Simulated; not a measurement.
`C=C(C)[SiH2][SiH3]` + H–F → `C=C(C)F` + disilane at 600 K and 1 bar (substitution at a C–Si bond).

Computed with an electronic-structure code on PBE0-D4/def2-TZVP structures; ΔE is electronic, products minus reactants. CCSD(T)/CBS adds triple-zeta CCSD(T) − MP2 to the extrapolated MP2 energy (def2 sets, frozen cores). This one scheme is used for every species. One conformer a species, not always the lowest.

```csv
species,CCSD(T)/CBS energy (Eh),H − E (kJ/mol),S (J/(mol·K))
`C=C(C)[SiH2][SiH3]`,-698.30589,374.3,505.8
H–F,-100.39570,42.3,194.0
`C=C(C)F`,-216.93493,233.6,349.2
`[SiH3][SiH3]`,-581.74359,174.5,343.9
```

H − E and S are ideal-gas, rigid-rotor, harmonic terms from PBE0-D4/def2-TZVP, for one conformer and one mirror image of each species. 1 Eh = 2625.50 kJ/mol, R = 8.31446 J/(mol·K).

Question: By hand: ΔE, ΔH, ΔS and ΔG.

Answer: ΔE = (-216.93493) + (-581.74359) − (-698.30589) − (-100.39570) = 0.02307 Eh = 60.6 kJ/mol. Δ(H − E) = 233.6 + 174.5 − 374.3 − 42.3 = -8.5, so ΔH = 52.1 kJ/mol. ΔS = 349.2 + 343.9 − 505.8 − 194.0 = -6.7 J/(mol·K). ΔG = 52.1 − 600 × (-6.7)/1000 = 56.1 kJ/mol.

Question: By hand: the equilibrium constant, and the temperature at which ΔG would vanish if ΔH and ΔS stayed fixed.

Answer: log₁₀ K = −ΔG/(RT ln 10) = -4.9. ΔH and −TΔS have one sign here, so there is no such temperature.

The number of gas molecules stays the same, so ΔS is small and ΔH decides. A doubt of 5 kJ/mol in ΔE shifts log₁₀ K by 0.4 here. Other conformers and mirror images would add mixing entropy, several J/(mol·K) or more a flexible species. Modes under 60 cm⁻¹, often nearly free rotors, make the harmonic entropy too high. These are equilibria of isolated gas molecules and say nothing of rates. Largest T1 diagnostic: 0.013 (customary marks: 0.02 for closed shells, 0.045 for open ones).

ΔS is within the doubt of such terms, so its sign, and with it that verdict, could turn.

Wall-clock times of runs on species here (2 to 15 atoms): PBE0-D4/def2-TZVP relaxation (4 runs), 0.76 to 82 s each; PBE0-D4/def2-TZVP vibrational analysis (4 runs), 1.2 s to 4.9 min each. They ran on 2 to 4 threads of Arm Neoverse V1 or Arm Neoverse V2 (where recorded). Some hosts were shared, so the times are rough. The program was a development build.
